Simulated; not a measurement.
Question: The mean radii <r> (bohr) of the occupied orbitals of an atom or ion are listed with their occupations. Method: scalar-relativistic Kohn-Sham, PBEsol, spin-polarised, spherical densities, finite nucleus; Fermi nuclear charge, rms radius of each element as measured or else 0.836 A^(1/3) + 0.57 fm; computed with a radial shooting solver on a logarithmic mesh with Libxc functionals.

| orbital | occ. | <r> |
|---|---|---|
| 1s up | 1 | 0.01344 |
| 1s down | 1 | 0.01344 |
| 2s up | 1 | 0.05641 |
| 2s down | 1 | 0.05641 |
| 2p up | 3 | 0.05269 |
| 2p down | 3 | 0.05269 |
| 3s up | 1 | 0.1455 |
| 3s down | 1 | 0.1455 |
| 3p up | 3 | 0.1499 |
| 3p down | 3 | 0.1499 |
| 3d up | 5 | 0.1364 |
| 3d down | 5 | 0.1364 |
| 4s up | 1 | 0.3142 |
| 4s down | 1 | 0.3142 |
| 4p up | 3 | 0.3385 |
| 4p down | 3 | 0.3385 |
| 4d up | 5 | 0.3504 |
| 4d down | 5 | 0.3502 |
| 4f up | 7 | 0.3439 |
| 4f down | 7 | 0.3435 |
| 5s up | 1 | 0.6367 |
| 5s down | 1 | 0.6350 |
| 5p up | 3 | 0.7032 |
| 5p down | 3 | 0.7020 |
| 5d up | 5 | 0.7818 |
| 5d down | 1 | 0.7819 |

Name the element and its charge. Open shells, if any, are filled with parallel spins first.

Answer: Z = 93, neptunium, charge +19: Np19+ in [Xe] 4f14 5d6. The 1s radius gives Z: for a bare nucleus <r> = (2 gamma + 1)/(2Z) with gamma = sqrt(1 - (Z/c)^2), 0.01327 bohr for Z = 93, and screening makes it slightly larger (0.01344 here). The occupations add up to 74, and the charge is Z minus that.

Timing: the run behind this took 0.26 s of wall time on one thread (processor not recorded).
